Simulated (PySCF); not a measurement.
**Electronic structure of Cf⁸⁵⁺ (californium, charge +85) at the LDA level**

Configuration: [Ne] 3s2 3p1, 2P determinant. Computed with PySCF 2.14 in an uncontracted even-tempered set (16 s from 32 bohr⁻², ratio 2.5; 13 p from 41 bohr⁻², ratio 2.5; 4 d from 150 bohr⁻², ratio 2.7; 4 f from 230 bohr⁻², ratio 2.7), with the spin-free X2C one-electron Hamiltonian (Gaussian nucleus).

* Total energy: -22513.59 hartree
* One-electron energy: -23828.51 hartree
* Hartree (Coulomb) energy: 1534.56 hartree
* Exchange-correlation energy: -219.64 hartree
* ⟨S²⟩: 0.7500
* ⟨L²⟩: 2.000
* Sum of ⟨r⟩: 0.7862 bohr
* Sum of ⟨r²⟩: 0.07820 bohr²
* Traceless quadrupole moment −½Σ⟨3z² − r²⟩ along its main axis: -0.00749 e·bohr²

```
shell  electrons  mean orbital energy (hartree)  spread (hartree)  rms radius, mean of both spins (bohr)
 1s α          1                    -5273.47241                 0                                 0.0138
 1s β          1                    -5273.23189                 0                                 0.0138
 2s α          1                    -1255.46461                 0                                 0.0555
 2s β          1                    -1255.26391                 0                                 0.0555
 2p α          3                    -1086.14393           0.28988                                 0.0529
 2p β          3                    -1085.88832           0.59015                                 0.0529
 3s α          1                     -509.18461                 0                                  0.134
 3s β          1                     -508.49352                 0                                  0.134
 3p α          1                     -460.52338                 0                                  0.137
```

Spin-orbit coupling, absent here, splits the open shell strongly.

Densities and radii are taken from the X2C orbitals without a picture-change correction, which distorts them close to the nucleus.
